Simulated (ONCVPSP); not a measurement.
## einsteinium (Es), ONCV: configuration errors across variants

* Element: Es
* Generator: ONCVPSP 4.0.1
* Type: optimised norm-conserving Vanderbilt (ONCV)
* Functional: revPBE
* Relativity: scalar-relativistic
* Frozen core: [Xe] 4f14 5d10
* Valence charge: 21
* Reference configuration: 5f11 6s2 6p6 7s2
* Partial waves: 6s+7s: rc 2.00 bohr, ncon 3, nbas 8, qcut 4.7 1/bohr, 2 projectors; 6p: rc 2.30 bohr, ncon 4, nbas 8, qcut 6.3 1/bohr, 1 projector; d scattering state at 0.3 Ha: rc 1.75 bohr, ncon 3, nbas 7, qcut 5.8 1/bohr, 2 projectors, debl 2.4 Ha; 5f: rc 1.05 bohr, ncon 4, nbas 7, qcut 9.7 1/bohr, 1 projector
* Local potential: polynomial inside 1.05 bohr (lpopt 5, dvloc0 0 Ha)
* Core correction: Teter function, fcfact 5, rcfact 1.8

In the d channel the program set the typed energies aside and used 0.050, 2.450 Ha.

All-electron excitation energies from the reference (eV): (1) 5f11 6s2 6p6 7s1 6.555; (2) 5f11 6s2 6p6 7s0 18.893; (3) 5f10 6s2 6p6 7s0 45.174.

1 further variants failed, have other tests or too few solved ones, and are left out.

A true bound ghost makes a file unfit for plane-wave use even where its test errors are small: the radial tests pick states by their node count and pass the ghost by.

Errors AE − PS in meV (a dash: test not solved or not reliable):

```csv
change,(1),(2),(3),bound ghosts,GHOST(+) flags above zero
base,-7.5,-37,-65,"s, p",d
"core correction Teter function, fcfact 5, rcfact 0.96",-4.6,-12,+27,"s, p",d
"local potential polynomial inside 1.05 bohr (lpopt 5, dvloc0 2.5 Ha)",-7.5,-37,-85,"s, p",d
"all radii but the core radius scaled by about 0.90 (s 1.80, p 2.06, d 1.56, f 0.94 bohr); local potential polynomial inside 0.94 bohr (lpopt 5, dvloc0 0 Ha)",-7.7,-39,-60,"s, p","d, f"
p: qcut 7.2,-7.5,-37,-73,"s, p",d
d: nproj 1,-7.5,-37,-65,"s, p, d",none
"s: ncon 5, nbas 10",-7.6,-37,-61,"s, p",d
f: qcut 10.8,-7.5,-37,-65,"s, p",d
s: rc 2.08,-7.5,-37,-65,"s, p",d
```

Question: Give the same row for: s: qcut 6.9; p: qcut 9.3; d: qcut 8.5; f: qcut 14.3.

Answer: -7.6, -38, -69; bound ghosts: s, p; GHOST(+) flags above zero: d.

Timing: 10 timed runs behind this took 6.3 to 6.9 s of wall time each (median 6.7 s), on one thread (processor not recorded).
